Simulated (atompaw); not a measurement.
PBE PAW (atompaw) dataset for Be (Z = 4), scalar-relativistic all-electron reference.

```
Element                 : Be (Z = 4)
Generator               : atompaw 4.2.0.5
Type                    : PAW
Functional              : PBE
Relativity              : scalar-relativistic
Frozen core             : [He]
Valence charge          : 2
Reference configuration : 2s1.75 2p0 (charge +0.25)
Partial waves           : 2s (bound): rc 1.75 bohr; 2s channel at 0.3 Ry: rc 3.00 bohr; 2p (bound, empty): rc 3.00 bohr; 2p channel at 4.1 Ry: rc 3.00 bohr; 3d channel at 0.2 Ry: rc 3.00 bohr; 3d channel at 0.7 Ry: rc 3.00 bohr
Local potential         : bessel scheme, radius 2.80 bohr
Core correction         : smooth core density matched at 1.50 bohr
Augmentation charge     : gaussian compensation charge, radius 2.40 bohr; PAW radius 3.00 bohr; waves and projectors: custom polynom2 7 10 vanderbiltortho
```

All-electron outer shells of the reference configuration (PBE, scalar-relativistic, ld1.x):

```tsv
shell	level (eV)	outermost node (bohr)	outermost maximum (bohr)
1s	-108.80	–	0.27
2s	-7.50	0.59	1.99
2p	-3.78	–	2.17
```

(1) Does this generation succeed?

Answers

(1) No. atompaw 4.2.0.5 stopped with "atompaw: The overlap operator has at least one negative eigenvalue!": the overlap operator built from these waves and projectors is not positive definite.

Timing: the atompaw run behind this lasted 0.37 s of wall time on one thread (processor not recorded).
